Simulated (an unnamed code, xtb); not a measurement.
One start relaxed at several levels (xtb for GFN2-xTB, else the unnamed code in def2-TZVP; the unnamed code runs restricted): C2H8GaN (intended: SMILES C[CH2][GaH][NH2]), flat 2D drawing with 0.05 A of noise.

```xyz
12

C     -0.4148     1.6794    -1.4362
C      0.2627     0.2514    -0.3989
Ga     0.8343    -1.0359     0.6820
N     -0.3992    -1.8127     1.8190
H      0.6389     1.7140    -1.9243
H     -1.3805     1.5452    -0.8855
H     -0.8385     2.4939    -2.0052
H      1.2234     0.4369    -0.9463
H     -0.8242     0.2402     0.1786
H      2.2222    -1.6223     0.6302
H     -0.0265    -2.5088     2.3617
H     -1.2978    -1.3813     1.9251
```
Charge 0, spin multiplicity 1.

Saddle points are followed down their imaginary modes. Bonds are judged by distance (1.2 times the sum of covalent radii, 1.32 for bridging hydrogen, 1.5 where pieces are held stiffly; atoms across a flat four-ring of two O, N, S or halogen bridges, and doubly bridged s-block atoms, are not joined).

| level | first stationary point | lowering from it (kcal/mol) | final structure | point group | C–C bonds (Å) | C–Ga bonds (Å) | Ga–N bonds (Å) | lowest mode (cm⁻¹) | rough cost (core-s, shared machine) |
|---|---|---|---|---|---|---|---|---|---|
| GFN2-xTB | first-order saddle, 45i cm⁻¹ | 1.0 | same bonds | C1 | 1.531 | 2.041 | 1.816 | 23 | - |
| PBE | very flat minimum (lowest mode 17 cm⁻¹; its symmetry is not resolved) | 0.0 | same bonds | C1 | 1.534 | 1.988 | 1.836 | 17 | 500 |
| PBE0 | very flat minimum (lowest mode 10 cm⁻¹; its symmetry is not resolved) | 0.0 | same bonds | C1 | ___ | ___ | ___ | 10 | 1000 |

Question: Estimate the withheld PBE0 entries.

Answer: 
- PBE0, C–C bonds (Å): 1.525
- PBE0, C–Ga bonds (Å): 1.974
- PBE0, Ga–N bonds (Å): 1.821

PBE: Another start of this set ends 0.33 kcal/mol lower at this level (same bonds; that end against this one: another conformation, C–C–Ga–N torsions 0° against 164°; Cs).
PBE0: Another start of this set ends 0.33 kcal/mol lower at this level (same bonds; that end against this one: another conformation, C–C–Ga–N torsions 0° against 172°; Cs).
